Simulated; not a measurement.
A set of 12 reactions (group exchange), with CCSD(T)/CBS values in kJ/mol:

| reaction | ΔE |
| --- | --- |
| `O[SiH]([SiH3])[SiH3]` + `CCC(C)N` → `N[Si](O)([SiH3])[SiH3]` + `CCCC` | -124.0 |
| `[GaH2][GaH][GeH3]` + `CO[SiH3]` → `CO[SiH2][GeH3]` + `[GaH2][GaH2]` | 34.0 |
| `CC#Cc1ccccc1` + CH₄ → `CC#CC` + `c1ccccc1` | 23.4 |
| `OC(O)[SiH2]Cl` + SiH₄ → `OC(O)[SiH2][SiH3]` + HCl | 96.1 |
| `[OH][Zr]([F])([F])[Cl]` + CH₄ → `[CH3][Zr]([OH])([F])[F]` + HCl | 207.8 |
| `[CH3][Nb](=[NH])([NH2])[NH2]` + CH₄ → `[CH3][Nb]([CH3])(=[NH])[NH2]` + NH₃ | 110.5 |
| `C[SiH](Cl)[SiH2]F` + `[CH3][AlH2]` → `C[SiH](Cl)[SiH2][AlH2]` + `CF` | 175.9 |
| `N[SiH2][InH][F]` + `CNC(C)C` → `CC(C)[NH][InH][F]` + `C[SiH2]N` | -67.4 |
| `F[SiH](S)[O][GeH3]` + CH₃OH → `OC[SiH](F)S` + `[OH][GeH3]` | 138.6 |
| `C=[C](C)[GaH][OH]` + `C[SiH3]` → `[OH][GaH][CH2][SiH3]` + `C=CC` | -4.5 |
| `[AlH2][CH2][SiH2][SiH3]` + `FC1CO1` → `F[SiH2][CH2][AlH2]` + `[SiH3]C1CO1` | -180.5 |
| `C/C=C\[SiH2]Cl` + `C=C(CC)CC` → `C=C(CC)C(C)C` + `C=C[SiH2]Cl` | 6.6 |

Isolated molecules relaxed with PBE0-D4/def2-TZVP; ΔE leaves out vibrations. CCSD(T)/CBS adds triple-zeta CCSD(T) − MP2 to the extrapolated MP2 energy (def2 sets, frozen cores). This one scheme is used for every species. Functionals use def2-TZVPP. B3LYP here is the variant with VWN-RPA as its local correlation; programs differ in this. def2 core potentials past Kr. For Ga, Ge, In, Nb, Zr outer-core shells are correlated without core-valence functions, which leaves a few kJ/mol of doubt a bond. Scalar relativity is left out up to krypton. Each species was taken in one conformer, which may not be the lowest. Close contacts that the SMILES don't draw, and that count in the energies: Al···Cl 2.52 Å in `C[SiH](Cl)[SiH2][AlH2]`.

(1) Give the mean, mean absolute and largest difference (level minus CCSD(T)/CBS, kJ/mol) for: r2SCAN-D4, B3LYP-D4, ωB97X-V, ωB97M-V, B2PLYP, PBE0, B3LYP, MP2/def2-TZVPP, SCS-MP2/def2-TZVPP, CCSD/def2-TZVPP, HF/def2-QZVPP, HF/CBS(def2), MP2/CBS(def2), CCSD/CBS(def2). (An estimate is asked.)

The largest T1 diagnostic in the set is 0.020, for `[CH3][Nb](=[NH])([NH2])[NH2]` (customary mark 0.02).

CCSD(T)/CBS is a level of theory with its own doubt, and the functionals carry their triple-zeta basis error, so these figures describe this set and don't rank the functionals.

Answers

(1) The program gave:
```json
{"level": "r2SCAN-D4", "mean": "2.9", "mean absolute": "6.9", "largest": "21.1"}
{"level": "B3LYP-D4", "mean": "3.7", "mean absolute": "5.0", "largest": "15.9"}
{"level": "ωB97X-V", "mean": "1.9", "mean absolute": "5.3", "largest": "14.9"}
{"level": "ωB97M-V", "mean": "1.4", "mean absolute": "3.9", "largest": "10.7"}
{"level": "B2PLYP", "mean": "3.3", "mean absolute": "4.3", "largest": "8.0"}
{"level": "PBE0", "mean": "1.8", "mean absolute": "9.0", "largest": "28.5"}
{"level": "B3LYP", "mean": "4.0", "mean absolute": "4.8", "largest": "17.6"}
{"level": "MP2/def2-TZVPP", "mean": "1.9", "mean absolute": "4.9", "largest": "-10.3"}
{"level": "SCS-MP2/def2-TZVPP", "mean": "2.4", "mean absolute": "4.8", "largest": "-12.3"}
{"level": "CCSD/def2-TZVPP", "mean": "1.1", "mean absolute": "1.6", "largest": "5.3"}
{"level": "HF/def2-QZVPP", "mean": "7.0", "mean absolute": "13.4", "largest": "30.3"}
{"level": "HF/CBS(def2)", "mean": "7.0", "mean absolute": "13.5", "largest": "30.7"}
{"level": "MP2/CBS(def2)", "mean": "1.2", "mean absolute": "6.0", "largest": "-16.1"}
{"level": "CCSD/CBS(def2)", "mean": "0.3", "mean absolute": "2.4", "largest": "6.7"}
```

Wall-clock times of runs on species here (2 to 21 atoms): PBE0-D4/def2-TZVPP single point (45 runs), 0.2 to 7.5 s each on 2 to 4 threads, plus one NVIDIA H100 GPU for 5 of the runs; r2SCAN-D4/def2-TZVPP single point (45 runs), 0.6 to 9.5 s each on 2 to 4 threads, plus one NVIDIA H100 GPU for 5 of the runs; B97M-V/def2-TZVPP single point (39 runs), 0.7 to 15 s each on 2 to 4 threads, plus one NVIDIA H100 GPU for 3 of the runs; CCSD(T)/def2-QZVPP single point (8 runs), 0.95 s to 6.2 min each on 2 to 4 threads; PBE0-D4/def2-TZVP relaxation (45 runs), 0.65 s to 1.8 min each on 2 to 4 threads, plus one NVIDIA H100 GPU for 6 of the runs; PBE0-D4/def2-TZVP vibrational analysis (35 runs), 1.5 s to 5.3 min each on 2 to 4 threads, plus one NVIDIA H100 GPU for one of the runs. They ran on various AMD EPYC, Arm Neoverse and Intel Xeon processors (where recorded). Some hosts and some GPUs were shared, and the program was a development build.
